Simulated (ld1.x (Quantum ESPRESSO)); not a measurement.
## Cd PAW: all-electron and pseudo phase curves

| Property | Result |
| --- | --- |
| Element | Cd (Z = 48) |
| Generator | ld1.x (Quantum ESPRESSO) 7.5 |
| Type | PAW |
| Functional | PBEsol |
| Relativity | scalar-relativistic |
| Frozen core | [Ar] 3d10 |
| Valence charge | 20 |
| Reference configuration | 4s2 4p6 4d10 5s2 5p0 |
| Partial waves | 4s (bound): rcut 1.20, rcutus 1.45 bohr; 5s (bound): rcut 1.20, rcutus 1.45 bohr; 4p (bound): rcut 1.55, rcutus 1.90 bohr; 5p (bound, empty): rcut 1.55, rcutus 1.90 bohr; 4d (bound): rcut 0.75, rcutus 1.00 bohr; 4d channel at -0.4 Ry: rcut 0.75, rcutus 1.00 bohr |
| Local potential | all-electron potential smoothed inside 1.30 bohr (lloc = -1) |
| Core correction | Bessel-smoothed model core, default radius (core density twice the valence density) |
| Augmentation charge | GAUSS, radius 0.70 bohr |

The phase is arctan(r·u′/u) with u = r·R(r), unwrapped; energies in Ry, scanned from -10 to 5 Ry. A pole is an energy at which the radial function vanishes at the test radius. The pseudo phase is shifted by a multiple of π to meet the all-electron one at the reference energy, and phase errors are pseudo minus all-electron; the curves can meet again beyond the range given. Levels narrower than the energy grid can be missing from the lists of poles.

| channel | radius (bohr) | reference energy (Ry) | poles, all-electron | poles, pseudo | unbroken range about the reference energy with phases within 0.05 rad | phase error 1 Ry above the reference energy (rad) |
| --- | --- | --- | --- | --- | --- | --- |
| s | 2.06 | -0.42 | -7.72, 4.59 | -7.72, 4.60 | the whole range | +0.000 |
| p | 2.06 | -0.08 | -4.77 | -4.75, -3.69, 4.82 | -2.8 to 0.8 | -0.062 |
| d | 2.06 | -0.86 | -0.28 | -0.28 | the whole range | -0.000 |

The ghost test of this file was not conclusive. Its overlap operator is not positive definite in a basis up to 400 Ry (lowest eigenvalue p -0.57), so the file is unfit for use: the generalised eigenproblem breaks down once the basis is large enough, and its test numbers describe a broken file.

Phases in the p channel:

```csv
E (Ry),all-electron,pseudo
-10.00,1.406,4.555
-9.52,1.401,4.551
-9.04,1.395,4.546
-8.56,1.388,4.541
-8.08,1.381,4.535
-7.60,1.372,4.528
-7.12,1.360,4.520
-6.64,1.345,4.508
-6.16,1.322,4.492
-5.68,1.274,4.456
-5.20,1.003,4.248
-4.72,-1.609,1.555
-4.24,-1.732,1.491
-3.76,-1.774,-0.920
-3.28,-1.803,-1.914
-2.80,-1.831,-1.883
-2.32,-1.860,-1.892
-1.84,-1.895,-1.916
-1.36,-1.939,-1.952
-0.88,-1.998,-2.004
-0.40,-2.082,-2.083
0.08,-2.212,-2.213
0.56,-2.434,-2.450
1.04,-2.833,-2.922
1.52,-3.420,-3.615
2.00,-3.918,-4.107
2.48,-4.206,-4.357
2.96,-4.369,-4.494
3.44,-4.471,-4.579
3.92,-4.539,-4.638
4.40,-4.589,-4.681
4.88,-4.628,-4.717
```

Time and hardware: the run behind this took 3.8 s on one thread (processor not recorded).
